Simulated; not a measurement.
Z-matrix (Å, degrees):
```
N
H 1 1.0086
B 1 1.3852 2 119.36
C 1 1.4508 2 113.92 3 -179.99
H 4 1.0880 1 108.71 2 -179.98
H 4 1.0917 5 108.48 1 -121.27
H 4 1.0917 5 108.49 6 -117.46
H 3 1.1910 1 118.90 2 0.00
H 3 1.1926 8 122.35 1 -180.00
```
Charge +1, spin multiplicity 2.

All values below come from frozen-core CCSD(T)/cc-pVTZ // M06-2X/def2-TZVP. The geometry is that of the parent before the electron was removed.

HF energy: -120.23951 Ha
MP2 correlation energy: -0.43835 Ha

Q: Estimate the CCSD correlation energy, the (T) correction, the total energy and the T1 diagnostic.

A: 
The CCSD correlation energy is -0.48339 Ha, the (T) correction comes out as -0.01584 Ha and the CCSD(T) total energy is -120.73874 Ha. The T1 diagnostic is 0.022.
